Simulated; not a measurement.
Results at the PBE0-D4/def2-TZVP geometry: LUMO energy (ωB97M-V/def2-TZVPP) 1.22 eV; size of the dipole moment (PBE/def2-TZVPP) 1.10 D; HOMO energy (B3LYP/def2-TZVPP) -6.79 eV.

Each molecule was computed in one conformer, which needn't be the lowest.

Question: Which molecule gave them?
A. `C=C1[SiH2]S1`
B. `C#C[SiH2]S`
C. `O/C(Cl)=C/[SiH3]`
D. `[SiH3]C#CS`

Answer: D. The others give `C=C1[SiH2]S1`: 1.07, 1.32, -6.39; `C#C[SiH2]S`: 1.34, 0.67, -7.28; `O/C(Cl)=C/[SiH3]`: 1.71, 1.75, -6.90.

B3LYP here is the variant with VWN-RPA as its local correlation; programs differ in this.

Wall times of runs on species here: PBE0-D4/def2-TZVP vibrational analysis (3 runs), 60 s to 2.2 min each. They ran on 2 to 4 threads of Arm Neoverse V1 (where recorded). Some shared hosts; development build.
